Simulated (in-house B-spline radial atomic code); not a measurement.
Radial electron density of the mendelevium ion Md⁺, [Xe] 4f14 5d10 5f13 6s2 6p5 7s1 7f1. Level of theory: Dirac-Kohn-Sham LDA VWN5, spherical fractional occupations, Fermi nucleus of rms radius 5.89206 fm, inside a hard spherical wall at 5.13 bohr; calculated with an all-electron radial atomic-structure program (B-spline basis).

Columns: r (bohr), 4πr²n(r) (electrons per bohr), bar.

```
0.000198    4.451 #
0.000246    6.136 #
0.000305    8.341 ##
0.000379    11.26 ##
 0.00047    15.03 ###
0.000584    19.94 ####
0.000725    26.21 ######
  0.0009    34.13 ########
 0.00112    44.12 ##########
 0.00139    56.16 ############
 0.00172    70.27 ###############
 0.00214    86.91 ###################
 0.00265    104.8 #######################
 0.00329    123.6 ###########################
 0.00409    141.4 ###############################
 0.00507    155.8 ##################################
  0.0063    164.7 ####################################
 0.00782    166.1 #####################################
  0.0097    160.4 ###################################
   0.012    150.9 #################################
   0.015    143.9 ################################
  0.0186    147.4 ################################
   0.023    163.6 ####################################
  0.0286    186.5 #########################################
  0.0355    199.7 ############################################
  0.0441    191.6 ##########################################
  0.0547    170.9 ######################################
  0.0679    164.2 ####################################
  0.0843    183.4 ########################################
   0.105    198.4 ############################################
    0.13    174.7 ######################################
   0.161    136.8 ##############################
     0.2    134.2 ##############################
   0.249    149.2 #################################
   0.309    125.4 ############################
   0.383    77.83 #################
   0.476    54.89 ############
    0.59    53.17 ############
   0.733    45.54 ##########
    0.91    31.93 #######
    1.13    20.81 #####
     1.4    12.87 ###
    1.74    7.046 ##
    2.16     3.59 #
    2.68    1.663 
    3.33   0.6146 
    4.13   0.6245 
    5.08 0.003519
```

On this grid the curve has 5 maxima, near 0.00782, 0.0355, 0.105, 0.249, 4.13 bohr.

The 7s1/2 radial function P(r) = rR(r), positive near the nucleus, with its small component Q(r) (sign convention: Q ≈ (P' + κP/r)/2c):

| r (bohr) | P | Q |
| --- | --- | --- |
| 0.000198 | 0.01298 | -0.004695 |
| 0.000305 | 0.01751 | -0.007002 |
| 0.00047 | 0.02323 | -0.009826 |
| 0.000725 | 0.03032 | -0.01332 |
| 0.00112 | 0.03871 | -0.01758 |
| 0.00172 | 0.04767 | -0.02251 |
| 0.00265 | 0.05574 | -0.02787 |
| 0.00409 | 0.05942 | -0.03279 |
| 0.0063 | 0.05273 | -0.03545 |
| 0.0097 | 0.02815 | -0.03309 |
| 0.015 | -0.01842 | -0.02257 |
| 0.023 | -0.07064 | -0.004134 |
| 0.0355 | -0.0818 | 0.01509 |
| 0.0547 | 0.002022 | 0.01878 |
| 0.0843 | 0.1151 | 0.0004118 |
| 0.13 | 0.03793 | -0.01426 |
| 0.2 | -0.1601 | -0.0003931 |
| 0.309 | 0.01264 | 0.009762 |
| 0.476 | 0.2282 | -0.003581 |
| 0.733 | -0.1746 | -0.004848 |
| 1.13 | -0.3155 | 0.003364 |
| 1.74 | 0.2908 | 0.002812 |
| 2.68 | 0.7253 | -0.0008279 |
| 4.13 | 0.3856 | -0.001695 |

Run time: the run behind this took 1.3 s (wall time) on one thread (processor not recorded).
